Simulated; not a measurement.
The gradient vanishes at this geometry of PH4 (point group Cs).

```xyz
5

P      0.0448     0.0000    -0.2901
H      0.0710     0.0000     1.1341
H      1.7335     0.0000    -0.2262
H     -0.9246     1.0898    -0.3088
H     -0.9246    -1.0898    -0.3088
```
Charge 0, spin multiplicity 2.

### Question
A frequency calculation with PBE/def2-TZVP, unrestricted as run follows. What does it show?

### Answer
First-order saddle, 848i cm⁻¹. Vibrational wavenumbers (cm⁻¹): 848i, 646, 802, 941, 1133, 1172, 2073, 2113, 2342. The lowest imaginary mode moves mainly H3, H4, H5. Stepping along it and relaxing lowers the energy by 46.1 kJ/mol: it rearranges (the long P1–H3 bond shortens), and the centre is four-coordinate with largest angles of 172° and 99° (that point against this one: H–P 1.42/1.54 against 1.42/1.46/1.69 Å; sorted bond angles differing by up to 41°), and the point group is then C2v (minimum). At the final point <S²> = 0.76.
